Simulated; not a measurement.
One change: `C=CSC=O` becomes `C=CSC[SiH3]`.

PBE0-D4/def2-TZVP geometries, multiplicity 1. Each molecule was computed in one conformer, which needn't be the lowest.

```tsv
property	`C=CSC=O`
LUMO energy (ωB97M-V/def2-TZVPP) / eV	0.96
HOMO energy (PBE/def2-TZVPP) / eV	-6.09
HOMO–LUMO gap (B3LYP/def2-TZVPP) / eV	5.45
HOMO–LUMO gap (ωB97M-V/def2-TZVPP) / eV	10.13
size of the dipole moment (ωB97M-V/def2-TZVPP) / D	1.56
LUMO energy (PBE/def2-TZVPP) / eV	-2.25
```

(1) Give the same properties after the change, and the shifts. (Estimate.)

Results:

(1) Computed: 
| property | `C=CSC[SiH3]` | shift |
| --- | --- | --- |
| LUMO energy (ωB97M-V/def2-TZVPP) / eV | 1.74 | 0.78 |
| HOMO energy (PBE/def2-TZVPP) / eV | -5.12 | 0.97 |
| HOMO–LUMO gap (B3LYP/def2-TZVPP) / eV | 5.55 | 0.10 |
| HOMO–LUMO gap (ωB97M-V/def2-TZVPP) / eV | 10.01 | -0.12 |
| size of the dipole moment (ωB97M-V/def2-TZVPP) / D | 1.16 | -0.40 |
| LUMO energy (PBE/def2-TZVPP) / eV | -1.16 | 1.09 |

With PBE0 the HOMO rises by 0.95 eV and the LUMO rises by 1.03 eV, so the gap widens by about 0.08 eV. PBE moves the HOMO by 0.97 eV and ωB97M-V by 0.90 eV. Dipoles are sizes alone; their direction can turn.

B3LYP here is the variant with VWN-RPA as its local correlation; programs differ in this.

Positive LUMOs are unbound, so they and the gaps depend on the basis.

Wall times of runs on species here (9 to 13 atoms): PBE0-D4/def2-TZVPP single point (2 runs), 2.5 to 4.4 s each on 2 to 4 threads; PBE0-D4/def2-TZVP vibrational analysis, 3.2 min on 2 threads. They ran on Arm Neoverse V1 or Intel Xeon 6975P-C. The hosts were shared with other jobs. The program was a development build.
